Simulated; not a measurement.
N4+, configuration 1s1 2s2 (not the ground configuration).

Calculated with a radial shooting solver on a logarithmic mesh with Libxc functionals: scalar-relativistic Kohn-Sham, LDA (Slater exchange, VWN5 correlation), spin-unpolarised, spherical densities, point nucleus; without spin polarisation the odd electron is poorly described.

Energy parts (hartree):
total: -32.64552
kinetic: 32.55349
electron-nucleus: -69.09476
Hartree: 6.55804
exchange-correlation: -2.66229

Orbitals (lengths in bohr, moments of r in powers of bohr; <r^-3> diverges for s and p1/2; r(90%) holds 90 % of the orbital's charge):
orbital,occ.,eigenvalue (hartree),r(90%),<r>,<1/r>,<r^-3>
1s,1,-19.78305,0.392,0.2200,6.867,-
2s,2,-3.57422,1.51,0.9803,1.502,-

The highest occupied level is 2s at -97.259 eV. Summed over all electrons, <r^2> = 2.317 bohr^2, which gives a Langevin (diamagnetic) susceptibility term of -1.84 x 10^-6 cm^3/mol. The density falls to 0.001 e/bohr^3 at r = 2.20 bohr.

Run on one thread of a shared host, so times are rough (Arm Neoverse V2): 0.03 s of CPU time, 0.03 s wall, 13 iterations on 2476 mesh points.
